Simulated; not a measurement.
Reactions of CH$_{6}$BGeNO, SMILES `OBC=[N][GeH3]`.

Gas-phase electronic energies from the program, PBE0-D4/def2-TZVP geometries. CCSD(T)/CBS adds triple-zeta CCSD(T) − MP2 to the extrapolated MP2 energy (def2 sets, frozen cores). This one scheme is used for every species. Double bonds are as drawn, so ΔE can hold a change between cis and trans. DFT in def2-TZVPP. Elements past krypton have def2 core potentials. For Ge, Sb outer-core shells are correlated without core-valence functions, which leaves a few kJ/mol of doubt a bond. Scalar relativity is left out up to krypton. One conformer a species, not always the lowest.

| reaction | ωB97X-V (kJ/mol) |
| --- | --- |
| `OB/C=[N]/[GeH3]` + `CBC` → `CBCBO` + `C=[N][GeH3]` | -11 |
| `OB/C=[N]/[GeH3]` + CH₃NH₂ → `CNBO` + `C=[N][GeH3]` | -117 |
| `OB/C=[N]/[GeH3]` + `C=C(C)F` → `C=C(F)BO` + `C/C=[N]\[GeH3]` | -15 |
| `OB/C=[N]/[GeH3]` + `[SbH3]` → `[GeH3][SbH2]` + `N=CBO` | -62 |
| `OB/C=[N]/[GeH3]` + `C[SiH2]C` → `C[SiH](C)[GeH3]` + `N=CBO` | -30 |
| `OB/C=[N]/[GeH3]` + `NB(O)F` → `NB(F)[O][GeH3]` + `N=CBO` | -55 |
| `OB/C=[N]/[GeH3]` + `N[SiH](F)Cl` → `F[SiH](Cl)[NH][GeH3]` + `N=CBO` | -26 |
| `OB/C=[N]/[GeH3]` + `CC(=N)S` → `CC(=N)SBO` + `C=[N][GeH3]` | -59 |
| `OB/C=[N]/[GeH3]` + `BC(=C)O` → `BC(=C)[O][GeH3]` + `N=CBO` | -34 |
| `OB/C=[N]/[GeH3]` + `N=C=S` → `S=C=[N][GeH3]` + `N=CBO` | -66 |

(1) Give the CCSD(T)/CBS values in the same order. (An estimate is asked.)

Largest T1 diagnostic: 0.019, for `N=C=S`.

Results:

(1) The calculation gave: -10, -115, -15, -67, -32, -50, -26, -59, -33, -65 kJ/mol.

Wall times of runs on species here (4 to 14 atoms): PBE0-D4/def2-TZVPP single point (24 runs), 0.35 to 15 s each on 2 to 4 threads, plus one NVIDIA H100 GPU for one of the runs; PBE0-D4/def2-TZVP vibrational analysis (16 runs), 3.5 s to 6.5 min each on 2 to 4 threads. They ran on various AMD EPYC, Arm Neoverse and Intel Xeon processors (where recorded). Some hosts and some GPUs were shared, so the times are rough. The program was a development build.
